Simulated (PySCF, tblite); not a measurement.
Isomers of C6H5F2O2 (doublet state). All values are computed: GFN2-xTB (tblite) harmonic vibrations without scaling, gas phase. This tight-binding method is rough: wavenumbers can miss measured ones by several per cent, in bad cases by 10 to 20. One conformer each. Open shells enter through the occupations alone, without spin polarisation, and single modes of such species can be off by tens of per cent.

Electronic energies: B3LYP/pcH-1 single points on the GFN2-xTB geometries (PySCF, gas phase).

```
              SMILES  electronic energy, lowest = 0 (kcal/mol)
  O=C1C=CC[C]1OC(F)F                                       0.0
[CH2]c1ccc(OC(F)F)o1                                       4.9
C#C/C(=C\OC)O[C](F)F                                      80.0
```

Problem. How do GFN2-xTB zero-point energies change the relative energies?

Solution. 
```tsv
SMILES	ZPE (kcal/mol)	of it from modes above 1550 cm⁻¹	electronic (kcal/mol)	with ZPE, lowest = 0 (kcal/mol)	lowest mode (cm⁻¹)	rings
O=C1C=CC[C]1OC(F)F	61.8	26.2	0.0	0.0	27	1
[CH2]c1ccc(OC(F)F)o1	61.6	22.3	4.9	4.7	35	1
C#C/C(=C\OC)O[C](F)F	59.5	27.6	80.0	77.7	30	0
```

The zero-point energies span 2.3 kcal/mol, from `C#C/C(=C\OC)O[C](F)F` to `O=C1C=CC[C]1OC(F)F`. The order is unchanged.

Problem. And how do the electronic energies of GFN2-xTB itself compare?

Solution. `O=C1C=CC[C]1OC(F)F` 10.3; `[CH2]c1ccc(OC(F)F)o1` 0.0; `C#C/C(=C\OC)O[C](F)F` 72.9 kcal/mol, lowest = 0. Against the energies above, taken from the same isomer `O=C1C=CC[C]1OC(F)F`, the largest difference is 17.4 kcal/mol.

Problem. What do entropy and thermal enthalpy add at 298.15 K and 1 bar (rigid rotor, harmonic oscillator, one conformer each)?

Solution. 
```
              SMILES  point group  symmetry number  S (cal/(mol K))  H − H(0) (kcal/mol)  ZPE + H − H(0) − TS (kcal/mol)
  O=C1C=CC[C]1OC(F)F           C1                1             97.6                 6.28                            39.0
[CH2]c1ccc(OC(F)F)o1           C1                1             97.4                 6.28                            38.9
C#C/C(=C\OC)O[C](F)F           C1                1            106.0                 7.47                            35.4
```

S holds R ln(2S + 1) for the spin.

Wall time of the runs with 15 atoms in the input: PySCF (3 runs), 92 s to 1.7 min each. They ran on one thread of various AMD EPYC and Arm Neoverse processors. Each time covers all that its run computed. The hosts were shared with other jobs.
